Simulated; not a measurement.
Molecule: CH$_{7}$N$_{2}$Si, charge 0, multiplicity 2. SMILES: C[Si](N)N
Geometry: optimised at B3LYP-D3(BJ)/def2-TZVP.

Property: atomisation energy, in kcal/mol. Set-up: no spin-orbit coupling; valence correlation only; 6-31G* and kin with 6d, 5d where marked; non-relativistic; 6-311+G** with 5d, 6d on Na to Ar; atomisation electronic, to ground-state atoms; open shells spin-unrestricted; no dispersion term unless named. Basis-set limits of correlation are two-point, X^-3; Hartree-Fock from the larger set. First-principles rows: single points at B3LYP-D3(BJ) geometries.

Coupled cluster is a level with limits of its own, used here on species with T1 under 0.025 (0.045 for open shells) and stable references: CCSD(T)/CBS(cc-pV(T+d)Z,cc-pV(Q+d)Z).

Value to compare with, CCSD(T)/CBS(cc-pV(T+d)Z,cc-pV(Q+d)Z): 923.4 kcal/mol.

| level | program | atomisation energy (kcal/mol) | difference |
|---|---|---|---|
| HF/6-311+G** | unnamed code | 640.8 | -282.6 |
| BLYP/6-31G* | unnamed code | 897.6 | -25.8 |
| B3LYP/STO-3G | unnamed code | 1039.1 | 115.7 |
| B3LYP/6-31G* | unnamed code | 900.2 | -23.2 |
| B3LYP/cc-pVDZ | unnamed code | 888.3 | -35.1 |
| B3LYP/6-311+G** | unnamed code | 911.4 | -12.0 |
| MP2/6-31G* | unnamed code | 812.7 | -110.7 |
| PBE/def2-TZVPD | unnamed code | 935.7 | 12.3 |
| wB97M-V/def2-TZVPD | unnamed code | 926.0 | 2.6 |

Among the 7 habitual levels, HF/6-311+G** lies farthest from CCSD(T)/CBS(cc-pV(T+d)Z,cc-pV(Q+d)Z) (-282.6 kcal/mol) and B3LYP/6-311+G** nearest (-12.0); 1 of 7 lie above it, and their mean absolute difference is 86.4 kcal/mol, the median 35.1. One case shows no general order.

The levels are drawn from those run, B3LYP/6-31G* more often than the rest, none by its result; left out are runs that failed, that the program found above a lower state of the same kind, or whose <S^2> lies over 0.5 above the pure value.
